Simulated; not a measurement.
Species: H$_{2}$BClSi, SMILES `B[Si]Cl` (charge 0, multiplicity 3).

Problem. Give a relaxed geometry from PBE0-D3(BJ)/def2-TZVP.

Solution. Several could match; the one computed here: the end point of this relaxation (other conformers can exist; outside a Z-matrix the atoms follow the SMILES, hydrogens last).
Bond lengths (Å): B1–Si2 1.937, B1–H4 1.194, B1–H5 1.191, Si2–Cl3 2.051. Bond angles (°): Si2–B1–H4 116.4, Si2–B1–H5 118.3, H4–B1–H5 125.3, B1–Si2–Cl3 120.1.
